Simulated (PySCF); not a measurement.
A mixed set of molecules. Level of theory: TDDFT B3LYP/def2-SVPD, vertical, gas phase, core orbitals frozen in the response, def2 core potentials past Kr in PySCF. Geometries: PBE0-D3(BJ)/def2-SVP; one conformer of each isolated species. Triplets are in the Tamm–Dancoff approximation. Atoms past krypton carry core potentials; spin–orbit coupling is left out.

Question: Rank by computed lowest singlet excitation energy, lowest first.
A. `N#CSC#N` (C2N2S)
B. `[H][Zr+]1234([H])([H])<-[cH]5[cH]->1[cH]->2[cH-]->3[cH]->45` (C5H8Zr)
C. `FC(O/C(=C\N=C)F)(F)F` (C4H3F4NO)
D. `CCN` (C2H7N)

Answer: B (4.08 eV), C (4.49 eV), A (5.13 eV), D (6.03 eV).

```csv
SMILES,S1 (eV),gap (eV),T1 (eV),LUMO (eV),f (S1),first f ≥ 0.01 (nm),S1 mainly
[H][Zr+]1234([H])([H])<-[cH]5[cH]->1[cH]->2[cH-]->3[cH]->45,4.08,5.53,3.76,-1.93,0.000,275,H-1→L (53%)
C=N/C=C(/F)OC(F)(F)F,4.49,5.44,–,-1.87,0.001,224,H-1→L (99%)
N#CSC#N,5.13,6.56,4.74,-2.20,0.000,188,H→L (99%)
CCN,6.03,7.14,5.78,0.47,0.011,206,H→L (96%)
```

H and L stand for HOMO and LUMO; a dash means that no computed state gives the value.

- `[H][Zr+]1234([H])([H])<-[cH]5[cH]->1[cH]->2[cH-]->3[cH]->45`: for S1 the Löwdin share of zirconium is 47% in HOMO-1 and 68% in LUMO.
- `C=N/C=C(/F)OC(F)(F)F`: Löwdin shares by element: HOMO carbon 65% or more, nitrogen 12% (atoms not listed hold the other 23%); LUMO carbon 57% or more, nitrogen 21% (atoms not listed hold the other 21%).
- `N#CSC#N`: Löwdin shares by element: HOMO sulfur 41%, nitrogen 34%, carbon 12% or more; LUMO sulfur 45%, carbon 34%, nitrogen 10% or more.
- `CCN`: Löwdin shares by element: HOMO nitrogen 63%, carbon 14% or more, hydrogen 13% or more; LUMO carbon 38%, hydrogen 12% or more, nitrogen 11% (atoms not listed hold the other 39%).

Cost: 4 timed runs behind this (TDDFT B3LYP/def2-SVPD; inputs of 5 to 14 atoms) took 11 s to 3.3 min of wall time each, on one thread of Intel Xeon 6975P-C or Intel Xeon Platinum 8375C (where recorded). Some hosts were shared, so the times are rough.
